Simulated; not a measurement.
Basis sets compared for Si(OMe)2H2 (C2H8O2Si). The state is a singlet with charge 0. Geometry PBE0-D4/def2-SVP. The program on 4 threads of Intel Xeon on a shared host; times are rough, and most runs start from earlier orbitals.

```xyz
13

Si   -1.0507    0.4993    0.2454
O    -0.2202   -0.4620    1.3101
C     1.0027   -0.1184    1.9020
H     0.9840    0.8985    2.3373
H     1.8358   -0.1614    1.1774
H     1.2183   -0.8305    2.7136
O    -0.2587    0.6894   -1.1982
C    -0.0421   -0.3381   -2.1263
H    -0.9652   -0.9095   -2.3389
H     0.7252   -1.0519   -1.7763
H     0.3083    0.1038   -3.0719
H    -1.1883    1.8791    0.7859
H    -2.3491   -0.1984    0.0399
```

Binding counts from free atoms (Si triplet, O triplet, C triplet, H doublet) in the same basis, without a counterpoise term.

```json
{"level": "PBE-D4/def2-SVP", "functions": "114", "energy (Eh)": "-520.3277", "HOMO (eV)": "-6.43", "LUMO (eV)": "0.59", "binding per atom (eV)": "3.94", "wall time": "3.2 s"}
{"level": "PBE0-D4/def2-SVP", "functions": "114", "energy (Eh)": "-520.3757", "HOMO (eV)": "-8.06", "LUMO (eV)": "1.49", "binding per atom (eV)": "3.87", "wall time": "3.6 s"}
```

Question: Estimate the rows for PBE-D4/def2-TZVP (with forces), PBE0-D4/def2-TZVP.

Answer: 
| level | functions | energy (Eh) | HOMO (eV) | LUMO (eV) | binding per atom (eV) | wall time |
| --- | --- | --- | --- | --- | --- | --- |
| PBE-D4/def2-TZVP (with forces) | 209 | -520.7113 | -6.62 | 0.04 | 3.94 | 9.5 s |
| PBE0-D4/def2-TZVP | 209 | -520.7550 | -8.19 | 0.90 | 3.87 | 14 s |
